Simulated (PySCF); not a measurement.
F₄V (SMILES [F][V+]([F])([F])[F]), charge +1, singlet, geometry from GFN2-xTB (such geometries of metal compounds can be far from the true shape) (the multiplicity is a formal guess).

The PySCF input:
```python
from pyscf import gto, scf, dft

mol = gto.M(
    atom='''
V    -0.00000000   -0.00000000   -0.00000000
F     1.05787016    0.73619422   -0.92212232
F     0.75522470   -0.97142821    0.99867095
F    -0.99429019   -0.84029363   -0.90370040
F    -0.81880467    1.07552761    0.82715177
''',
    basis='sto-3g',
    charge=1,
    verbose=4,
)

mf = dft.RKS(mol)
mf.xc = 'pbe'
mf.kernel()
```

Problem. What does this run give for the total energy, Mulliken (on the basis functions themselves) charges in atom order, HOMO-LUMO gap?

Solution. 
The total energy is -1327.3715 Eh and the Mulliken (on the basis functions themselves) charges in atom order is V1 0.93, F2 0.02, F3 0.02, F4 0.02, F5 0.02. The HOMO-LUMO gap comes out as 7.33 eV.
